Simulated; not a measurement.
The numbers below are computed, except where a source is named.
The potassium ion K4+, 15 electrons, occupied as [Ne] 3s2 3p3. Level of theory: scalar-relativistic Kohn-Sham, BLYP, spin-polarised, spherical densities, finite nucleus; open shells are filled with parallel spins first; Fermi nuclear charge, rms radius 3.4349 fm (a radial shooting solver on a logarithmic mesh with Libxc functionals).

Normalised radial functions P(r) = r R(r), r in bohr:

```
   r/bohr * 2s down (the largest magnitude, 1.65, reaches the edge; | marks zero)
 0.004207                             |  *
 0.005348                             |   *
 0.006744                             |    *
 0.008505                             |     *
  0.01073                             |      *
  0.01363                             |       *
   0.0172                             |        *
  0.02169                             |          *
  0.02735                             |           *
  0.03477                             |            *
  0.04384                             |            *
  0.05529                             |           *
  0.06973                             |         *
  0.08864                             |     *
   0.1118                             *
    0.141                     *       |
   0.1778             *               |
    0.226      *                      |
    0.285  *                          |
   0.3595  *                          |
   0.4533      *                      |
   0.5717             *               |
   0.7268                    *        |
   0.9166                         *   |
    1.156                            *|
    1.458                             *
    1.853                             *
    2.337                             *
    2.947                             *
    3.717                             *
```

2s down: eigenvalue -416.00 eV, 1 radial node at r = 0.110 bohr, <r> = 0.387 bohr, 90 % of the charge inside 0.603 bohr.

The run behind this took 0.17 s of wall time on one thread (processor not recorded).
